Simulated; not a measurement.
Values are calculated unless marked as measured or tabulated.
Correlation energies from several functionals, in hartree. Species: Os14+ [Kr] 4d10 4f14 5s2; Mc [Rn] 5f14 6d10 7s2 7p3; Ag+ [Kr] 4d10; N4+ [He] 2s1; Ne [Ne]. Code: a radial shooting solver on a logarithmic mesh with Libxc functionals. Model: non-relativistic Kohn-Sham, LDA (Slater exchange, Perdew-Wang correlation), spin-polarised, spherical densities, point nucleus. Every spin shell is full or empty, so the densities are truly spherical. Functionals are evaluated on that one density, not self-consistently.

\begin{tabular}{lrrrrr}
functional & Os14+ & Mc & Ag+ & N4+ & Ne \\ \hline
PW92 & -6.9589 & -12.518 & -4.4104 & -0.21435 & -0.73980 \\
VWN5 & -6.9871 & -12.566 & -4.4299 & -0.21538 & -0.74337 \\
PZ & -6.9683 & -12.535 & -4.4081 & -0.21354 & -0.73717 \\
Wigner & -3.4129 & -6.1793 & -2.4687 & -0.11384 & -0.51476 \\
PBE & -3.9488 & -7.6173 & -2.4551 & -0.056906 & -0.34648 \\
LYP & -3.5113 & -6.3915 & -2.3445 & -0.074459 & -0.38293 \\
P86 & -4.4742 & -8.5151 & -2.7766 & -0.065564 & -0.38460 \\
PW91 & -4.2713 & -8.1357 & -2.6521 & -0.069453 & -0.37790 \\
AM05 & -6.5545 & -11.885 & -4.1054 & -0.18761 & -0.66477 \\
TPSS & -3.9491 & -7.6093 & -2.4568 & -0.055099 & -0.34985 \\
revTPSS & -3.9748 & -7.6621 & -2.4861 & -0.057635 & -0.36075 \\
SCAN & -3.9756 & -7.6722 & -2.4504 & -0.055980 & -0.34405 \\
r2SCAN & -3.9807 & -7.6740 & -2.4636 & -0.056080 & -0.34623 \\
B95 & -5.0383 & -9.5411 & -2.9800 & -0.077057 & -0.38729 \\
Tao-Mo & -3.8646 & -7.4842 & -2.3701 & -0.039703 & -0.31066 \\
\end{tabular}

Run times: 5 timed runs behind this took 0.11 to 0.47 s of wall time each (median 0.29 s), on one thread (processor not recorded).
